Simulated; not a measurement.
Reaction (substitution at a C–In bond): `C=[CH][In]([Cl])[Cl]` + `CB(O)S` → `C=COB(C)S` + `[Cl][InH][Cl]`

Isolated molecules relaxed with PBE0-D4/def2-TZVP; ΔE leaves out vibrations. CCSD(T)/CBS is the MP2 limit (def2-TZVPP, def2-QZVPP) plus CCSD(T) − MP2 in def2-TZVPP, frozen cores. def2 core potentials past Kr. For In outer-core shells are correlated without core-valence functions, which leaves a few kJ/mol of doubt a bond. Each species was taken in one conformer, which may not be the lowest.

```tsv
level	ΔE (kJ/mol)
MP2/def2-TZVPP	67.7
HF/CBS(def2)	45.4
```

Task: What does CCSD(T)/CBS give? (Best estimate.)

Result: Computed: +61.4 kJ/mol. The listed levels differ from it by 6.3, -16.0 kJ/mol.

Largest T1 diagnostic among the species: 0.013.

In def2-TZVPP, CCSD(T) changes the Hartree–Fock value by +13.2 kJ/mol (the triples alone add +1.3 kJ/mol) and MP2 changes it by +21.7 kJ/mol.

CCSD(T)/CBS has its own doubt, a few kJ/mol and more with outer-core shells, so smaller differences from it don't rank the levels.

Wall-clock times of runs on species here (4 to 13 atoms): PBE0-D4/def2-TZVPP single point (4 runs), 1.6 to 3.6 s each; CCSD(T)/def2-TZVPP single point (4 runs), 15 s to 6.3 min each. They ran on 2 to 4 threads of Arm Neoverse V2 or Intel Xeon Platinum 8375C (where recorded). Some hosts were shared, and the program was a development build.
